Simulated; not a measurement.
Values are calculated unless marked as measured or tabulated.
Problem. All-electron atom: Np14+ in [Xe] 4f14 5d10 6s1. Code: a radial shooting solver on a logarithmic mesh with Libxc functionals. Model: scalar-relativistic Kohn-Sham, PBE, spin-polarised, spherical densities, finite nucleus; open shells are filled with parallel spins first (spin-orbit coupling, left out, can overturn this in heavy ions); Fermi nuclear charge, rms radius 5.7436 fm. Some entries of the table are withheld. Estimate them.

orbital  occ.  eigenvalue (eV)  r(max) (bohr)  <1/r> (bohr^-1)
1s up       1        -119262.2       0.007972            125.0
1s down     1        -119262.0       0.007972            125.0
2s up       1        -22587.31        0.04752            29.47
2s down     1        -22587.25        0.04752            29.47
2p up       3        -18749.41        0.04071            24.49
2p down     3        -18749.35        0.04071            24.49
3s up       1        -5901.210         0.1346            10.86
3s down     1        -5901.147         0.1346            10.86
3p up       3        -4837.933         0.1375            9.459
3p down     3        -4837.870         0.1375            9.459
3d up       5        -3927.471         0.1125            8.765
3d down     5        -3927.411         0.1125            8.765
4s up       1        -1687.837         0.2993            4.746
4s down     1        -1687.740         0.2993            4.746
4p up       3        -1340.075         0.3203            4.168
4p down     3        -1339.967         0.3203            4.168
4d up       5        -994.4250         0.3232            3.767
4d down     5        -994.3041         0.3232            3.767
4f up       7        -630.3912         0.2799            3.428
4f down     7        -630.2684         0.2799            3.428
5s up       1              (1)            (2)            2.167
5s down     1              (3)            (4)            2.168
5p up       3        -443.2073         0.6852              (5)
5p down     3        -442.8603         0.6852              (6)
5d up       5        -326.5634         0.7652            1.608
5d down     5        -325.9759         0.7644            1.611
6s up       1        -248.1092          1.217            1.086
6s down     0        -246.5450          1.216            1.087

Solution. 
(1) 5s up eigenvalue (eV): -553.3930
(2) 5s up r(max) (bohr): 0.6184
(3) 5s down eigenvalue (eV): -553.1379
(4) 5s down r(max) (bohr): 0.6184
(5) 5p up <1/r> (bohr^-1): 1.884
(6) 5p down <1/r> (bohr^-1): 1.886

Time and hardware: the calculation behind this took 0.24 s (wall time) on one thread (processor not recorded).
